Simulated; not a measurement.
Reactions of ClFH$_{5}$NO$_{2}$Si$_{2}$, SMILES `O[Si](O)(F)N[SiH2]Cl`.

Gas-phase electronic energies from the program, PBE0-D4/def2-TZVP geometries. CBS: MP2 limit from def2 TZ/QZ plus the TZ coupled-cluster correction, frozen cores. This one scheme is used for every species. Functionals use def2-TZVPP. For Ge, Se outer-core shells are correlated without core-valence functions, which leaves a few kJ/mol of doubt a bond. Scalar relativity is left out up to krypton. Each species was taken in one conformer, which may not be the lowest.

```
                                                                                     reaction  B2PLYP (kJ/mol)  CCSD(T)/CBS(def2) (kJ/mol)
     `O[Si](O)(F)N[SiH2]Cl` + `C[NH][GeH2][Cl]` → `C[N]([SiH2]Cl)[GeH2][Cl]` + `N[Si](O)(O)F`                3                          -1
`O[Si](O)(F)N[SiH2]Cl` + `F[Si](F)([SiH3])Cl` → `O[Si](O)(F)[SiH3]` + `F[Si](F)(Cl)N[SiH2]Cl`                9                          10
        `O[Si](O)(F)N[SiH2]Cl` + `F[SiH2]O[SiH3]` → `O[Si](O)(F)O[SiH3]` + `F[SiH2]N[SiH2]Cl`               -1                          -1
            `O[Si](O)(F)N[SiH2]Cl` + `S[SiH](Cl)Cl` → `Cl[SiH2]S[SiH](Cl)Cl` + `N[Si](O)(O)F`                9                           4
                         `O[Si](O)(F)N[SiH2]Cl` + `C[SeH]` → `C[Se][SiH2]Cl` + `N[Si](O)(O)F`                5                           1
         `O[Si](O)(F)N[SiH2]Cl` + `OC(O)(O)[SiH3]` → `O[SiH](O)N[SiH2]Cl` + `OC(O)(O)[SiH2]F`               27                          28
                  `O[Si](O)(F)N[SiH2]Cl` + `CO[SiH2]S` → `CO[SiH2]S[SiH2]Cl` + `N[Si](O)(O)F`                4                          -2
                                `O[Si](O)(F)N[SiH2]Cl` + `BC` → `C[Si](O)(O)F` + `BN[SiH2]Cl`              -65                         -61
                    `O[Si](O)(F)N[SiH2]Cl` + `F[SiH2]P` → `P[SiH2]Cl` + `O[Si](O)(F)N[SiH2]F`              -11                         -11
           `O[Si](O)(F)N[SiH2]Cl` + `[GeH3][SeH]` → `O[Si](O)(F)[SeH]` + `Cl[SiH2][NH][GeH3]`               70                          67
```

Largest T1 diagnostic: 0.013, for `F[SiH2]P`.

Wall-clock times of runs on species here (6 to 13 atoms): PBE0-D4/def2-TZVPP single point (28 runs), 1.1 to 12 s each on 2 to 4 threads, plus one NVIDIA H100 GPU for 7 of the runs; PBE0-D4/def2-TZVP vibrational analysis (20 runs), 38 s to 3.5 min each on 2 to 4 threads, plus one NVIDIA H100 GPU for 3 of the runs. They ran on various AMD EPYC, Arm Neoverse and Intel Xeon processors (where recorded). Some hosts and some GPUs were shared with other jobs. The program was a development build.
